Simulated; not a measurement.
Correlation energies from several functionals, in hartree. Species: Bi4+ [Xe] 4f14 5d10 6s1; Nb34+ [He] 2s2 2p3; Rf3+ [Rn] 5f14 7s1; Sb3+ [Kr] 4d10 5s2; S+ [Ne] 3s2 3p3. All-electron calculation, non-relativistic Kohn-Sham, r2SCAN, spin-polarised, spherical densities, point nucleus; meta-GGA in the generalised Kohn-Sham scheme. Program: a radial shooting solver on a logarithmic mesh with Libxc functionals. Every spin shell is full or empty, so the densities are truly spherical. Functionals are evaluated on that one density, not self-consistently.

functional     Bi4+     Nb34+     Rf3+     Sb3+        S+
PW92        -8.4693  -0.80116  -11.073  -4.7278   -1.1570
VWN5        -8.5038  -0.80387  -11.116  -4.7485   -1.1630
PZ          -8.4764  -0.78729  -11.088  -4.7266   -1.1515
PBE         -4.9834  -0.22662  -6.6681  -2.6237  -0.54225
PBEsol      -5.5695  -0.28111  -7.4164  -2.9678  -0.63620
LYP         -4.3756  -0.28478  -5.6723  -2.4950  -0.58827
PW91        -5.3490  -0.29272  -7.1336  -2.8390  -0.59710
AM05        -7.9920  -0.71881  -10.497  -4.4070   -1.0484
OP (B88)    -4.3043  -0.29137  -5.5966  -2.4263  -0.56365
TPSS        -4.9799  -0.23255  -6.6631  -2.6265  -0.54813
revTPSS     -5.0169  -0.23685  -6.7071  -2.6560  -0.56244
SCAN        -4.9907  -0.23665  -6.7297  -2.6166  -0.53891
Tao-Mo      -4.8755  -0.20060  -6.5511  -2.5376  -0.49595

Time and hardware: 5 timed runs behind this needed 0.12 to 0.48 s of wall time each (median 0.29 s), on one thread (processor not recorded).
